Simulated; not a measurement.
Values are calculated unless marked as measured or tabulated.
All-electron atom: Pa II in [Rn] 5f2 7s2. Level of theory: scalar-relativistic Kohn-Sham, r2SCAN, spin-polarised, spherical densities, finite nucleus; open shells are filled with parallel spins first (spin-orbit coupling, left out, can overturn this in heavy ions); meta-GGA in the generalised Kohn-Sham scheme; Fermi nuclear charge, rms radius 5.6995 fm (a radial shooting solver on a logarithmic mesh with Libxc functionals).

Normalised radial functions P(r) = r R(r), r in bohr:

r         6p down  7s down
0.002684   0.0097   0.0395
0.004338   0.0203   0.0456
0.006955   0.0407   0.0440
0.01124    0.0769   0.0259
0.01816    0.1266  -0.0144
0.02912    0.1585  -0.0604
0.04706    0.0944  -0.0564
0.07545   -0.1063   0.0394
0.1219    -0.2076   0.0911
0.1955     0.1208  -0.0738
0.3159     0.2564  -0.0816
0.5065    -0.3424   0.1874
0.8185    -0.1992  -0.0531
1.312      0.7191  -0.2892
2.121      0.7297   0.2230
3.4        0.2144   0.6034
5.494      0.0188   0.3322
8.809      0.0003   0.0451

6p down: eigenvalue -29.773 eV, 4 radial nodes at r = 0.0604, 0.172, 0.396, 0.907 bohr, <r> = 1.86 bohr, 90 % of the charge inside 2.68 bohr. 7s down: eigenvalue -9.606 eV, 6 radial nodes at r = 0.0157, 0.0643, 0.165, 0.363, 0.775, 1.80 bohr, <r> = 3.85 bohr, 90 % of the charge inside 5.50 bohr.

Cost: the run behind this took 0.23 s of wall time on one thread (processor not recorded).
